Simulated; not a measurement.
`[F][Zn][N]([SiH3])[SiH3]` + CH₃OH → `C[O][Zn][F]` + `[SiH3]N[SiH3]`  (ligand exchange at a Zn–N bond)

Calculated with an electronic-structure code (gas phase, PBE0-D4/def2-TZVP geometries, no zero-point term in ΔE). CBS: MP2 limit from def2 TZ/QZ plus the TZ coupled-cluster correction, frozen cores. This one scheme is used for every species. Functionals use def2-TZVPP. B3LYP here is the variant with VWN-RPA as its local correlation; programs differ in this. HSE06 is defined as in plane-wave codes. Scalar relativity is left out up to krypton. Each species was taken in one conformer, which may not be the lowest.

| level | ΔE (kcal/mol) | difference from CCSD(T)/CBS |
| --- | --- | --- |
| LDA (SPW92) | 2.9 | -0.7 |
| PBE-D4 | 2.7 | -0.9 |
| BLYP-D4 | 1.3 | -2.3 |
| r2SCAN-D4 | 2.8 | -0.8 |
| B97M-V | 1.7 | -1.9 |
| PBE0-D4 | 3.7 | 0.1 |
| B3LYP-D4 | 2.2 | -1.4 |
| r2SCAN0-D4 | 3.5 | -0.1 |
| HSE06-D4 | 3.7 | 0.1 |
| BHLYP-D4 | 3.1 | -0.5 |
| CAM-B3LYP-D4 | 1.8 | -1.8 |
| ωB97M-V | 3.1 | -0.5 |
| B2PLYP | 1.9 | -1.7 |
| PBE-QIDH | 3.9 | 0.3 |
| PBE | 1.8 | -1.8 |
| revPBE | 1.4 | -2.2 |
| BLYP | -0.4 | -4.0 |
| r2SCAN | 2.5 | -1.1 |
| PBE0 | 2.8 | -0.8 |
| B3LYP | 0.7 | -2.9 |
| r2SCANh | 2.9 | -0.7 |
| r2SCAN0 | 3.2 | -0.4 |
| HSE06 | 2.9 | -0.7 |
| BHLYP | 1.4 | -2.2 |
| CAM-B3LYP | 0.9 | -2.7 |
| LC-ωPBE | 2.3 | -1.3 |
| HF/def2-SVP | 2.4 | -1.2 |
| MP2/def2-SVP | 4.5 | 0.9 |
| CCSD(T)/def2-SVP | 4.3 | 0.7 |
| HF/def2-TZVPP | 1.4 | -2.2 |
| MP2/def2-TZVPP | 4.5 | 0.9 |
| SCS-MP2/def2-TZVPP | 3.6 | 0.0 |
| CCSD/def2-TZVPP | 3.6 | 0.0 |
| CCSD(T)/def2-TZVPP | 4.1 | 0.5 |
| HF/def2-QZVPP | 1.0 | -2.6 |
| MP2/def2-QZVPP | 4.0 | 0.4 |
| SCS-MP2/def2-QZVPP | 3.2 | -0.4 |
| HF/CBS(def2) | 0.9 | -2.7 |
| MP2/CBS(def2) | 3.9 | 0.3 |
| CCSD/CBS(def2) | 3.1 | -0.5 |
| CCSD(T)/CBS | 3.6 | 0 |

Largest T1 diagnostic among the species: 0.017.

The D4 term adds +1.5 kcal/mol with B3LYP and +0.8 kcal/mol with PBE0; it sums over pairs of atoms, weighted by their polarisabilities, and B3LYP, whose exchange is more repulsive, gets the larger term. From BLYP to BHLYP (50 % exact exchange), in def2-TZVPP and without D4, ΔE moves by +1.8 kcal/mol.

CCSD(T)/CBS has its own doubt, a few kJ/mol, so smaller differences from it don't rank the levels.

Wall-clock times of runs on species here (6 to 11 atoms): CCSD(T)/def2-SVP single point (2 runs), 0.55 to 3.7 s each on 2 threads; PBE0-D4/def2-TZVPP single point (4 runs), 1.2 to 9.6 s each on 2 to 4 threads; CAM-B3LYP-D4/def2-TZVPP single point (4 runs), 1.4 to 36 s each on 2 to 4 threads; B3LYP-D4/def2-TZVPP single point (4 runs), 1.6 to 22 s each on 2 to 4 threads; wB97M-V/def2-TZVPP single point (4 runs), 5 to 32 s each on 2 to 4 threads; PBE0-D4/def2-TZVP vibrational analysis (3 runs), 29 s to 2.8 min each on 2 to 4 threads. The processor was Intel Xeon 6975P-C (where recorded). Some hosts were shared, and the program was a development build.
